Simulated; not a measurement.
Th III, 88 electrons, occupied as [Rn] 5f1 6d1.

Calculated with a radial shooting solver on a logarithmic mesh with Libxc functionals: non-relativistic Kohn-Sham, LDA (Slater exchange, Perdew-Wang correlation), spin-unpolarised, spherical densities, point nucleus; relativity is left out, which matters for an element this heavy.

Energy parts (eV):
part                       energy
total                  -662689.27
kinetic                 662500.68
electron-nucleus      -1571494.49
Hartree                 257453.49
exchange-correlation    -11148.95

Orbitals (lengths in bohr, moments of r in powers of bohr; r(90%) holds 90 % of the orbital's charge):
orbital,occ.,eigenvalue (eV),r(90%),<r^4>,<r^2>
1s,2,-95911.76,0.0299,3.588e-07,0.0003776
2s,2,-16560.61,0.108,0.00005637,0.005808
2p,6,-16012.84,0.0957,0.00003497,0.004266
3s,2,-4144.478,0.256,0.001829,0.03515
3p,6,-3877.168,0.248,0.001590,0.03209
3d,10,-3376.255,0.223,0.001020,0.02433
4s,2,-1035.307,0.537,0.03625,0.1598
4p,6,-913.1604,0.543,0.03751,0.1608
4d,10,-685.3958,0.553,0.03970,0.1608
4f,14,-370.8430,0.564,0.04288,0.1550
5s,2,-232.1426,1.11,0.6676,0.6900
5p,6,-185.8530,1.17,0.8229,0.7589
5d,10,-105.6562,1.35,1.427,0.9718
6s,2,-45.6457,2.48,16.67,3.415
6p,6,-32.7654,2.82,27.46,4.325
5f,1,-18.9834,2.29,12.60,2.491
6d,1,-14.7748,4.06,115.5,8.562
7s,0,-12.5783,5.66,446.7,17.84
7p,0,-9.4912,6.62,835.8,24.29

The highest occupied level is 6d at -14.775 eV. The density falls to 0.001 e/bohr^3 at r = 4.11 bohr.

Timing: the calculation behind this took 0.16 s of wall time on one thread (processor not recorded).
